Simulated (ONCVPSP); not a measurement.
# Scattering properties, ONCV potential for Yb (Z = 70)

* Element: ytterbium
* Generator: ONCVPSP 4.0.1
* Type: optimised norm-conserving Vanderbilt (ONCV)
* Functional: PBE
* Relativity: scalar-relativistic
* Frozen core: [Kr] 4d10 4f13
* Valence charge: 11
* Reference configuration: 5s2 5p6 5d2 6s1
* Partial waves: 5s+6s: rc 1.75 bohr, ncon 4, nbas 7, qcut 6.4 1/bohr, 2 projectors; 5p: rc 2.10 bohr, ncon 4, nbas 8, qcut 5.5 1/bohr, 3 projectors, debl 1.3 Ha; 5d: rc 2.80 bohr, ncon 5, nbas 10, qcut 5.1 1/bohr, 2 projectors, debl 0.4 Ha; f scattering state at 0.21 Ha: rc 2.35 bohr, ncon 4, nbas 9, qcut 4.5 1/bohr, 2 projectors, debl 0.4 Ha
* Local potential: polynomial inside 1.65 bohr (lpopt 5, dvloc0 6 Ha)
* Core correction: Teter function fitted to the true core (icmod 2), fcfact 0.4

The phase is arctan(r·R′/R) of the radial function R(r), unwrapped; energies in Ha, scanned from -4 to 5 Ha. A pole is an energy at which the radial function vanishes at the test radius. The pseudo phase is shifted by a multiple of π to meet the all-electron one at the reference energy, and phase errors are pseudo minus all-electron; the curves can meet again beyond the range given. Levels narrower than the energy grid can be missing from the lists of poles. n/a: not evaluated, since a narrow level or a reset projector energy made the automatic matching unsafe.

```
channel  radius (bohr)  reference energy (Ha)  poles, all-electron  poles, pseudo  unbroken range about the reference energy with phases within 0.05 rad  phase error 1 Ha above the reference energy (rad)
      s           1.78                  -0.16                -1.56          -1.56                                                        the whole range                                             +0.000
      p           2.13                  -1.10          -0.73, 4.84    -0.73, 4.84                                                        the whole range                                             +0.000
      d           2.83                  -0.05           0.33, 3.10     0.33, 3.12                                                              below 4.6                                             +0.000
      f           2.38                   0.21          -0.29, 2.62           4.02                                                                    n/a                                                n/a
```

Note: ghosts flagged at negative energy: f at -1.82 eV; GHOST(+) flags only above 600 eV. A true bound ghost makes a file unfit for plane-wave use.

Phases in the f channel:

```json
{"E (Ha)": "-3.98", "all-electron": "1.408", "pseudo": "1.421"}
{"E (Ha)": "-3.50", "all-electron": "1.397", "pseudo": "1.412"}
{"E (Ha)": "-3.02", "all-electron": "1.383", "pseudo": "1.400"}
{"E (Ha)": "-2.54", "all-electron": "1.366", "pseudo": "1.386"}
{"E (Ha)": "-2.06", "all-electron": "1.344", "pseudo": "1.367"}
{"E (Ha)": "-1.58", "all-electron": "1.313", "pseudo": "1.342"}
{"E (Ha)": "-1.10", "all-electron": "1.265", "pseudo": "1.304"}
{"E (Ha)": "-0.62", "all-electron": "1.161", "pseudo": "1.242"}
{"E (Ha)": "-0.14", "all-electron": "-1.919", "pseudo": "1.070"}
{"E (Ha)": "0.34", "all-electron": "-2.244", "pseudo": "-2.244"}
{"E (Ha)": "0.82", "all-electron": "-3.120", "pseudo": "-3.115"}
{"E (Ha)": "1.30", "all-electron": "-4.173", "pseudo": "-4.130"}
{"E (Ha)": "1.78", "all-electron": "-4.502", "pseudo": "-4.442"}
{"E (Ha)": "2.26", "all-electron": "-4.642", "pseudo": "-4.564"}
{"E (Ha)": "2.74", "all-electron": "-4.735", "pseudo": "-4.629"}
{"E (Ha)": "3.22", "all-electron": "-4.827", "pseudo": "-4.669"}
{"E (Ha)": "3.70", "all-electron": "-4.978", "pseudo": "-4.698"}
{"E (Ha)": "4.18", "all-electron": "-5.524", "pseudo": "-4.719"}
{"E (Ha)": "4.66", "all-electron": "-7.225", "pseudo": "-4.737"}
```

Cost: the ONCVPSP run behind this took 6.3 s on one thread (processor not recorded).
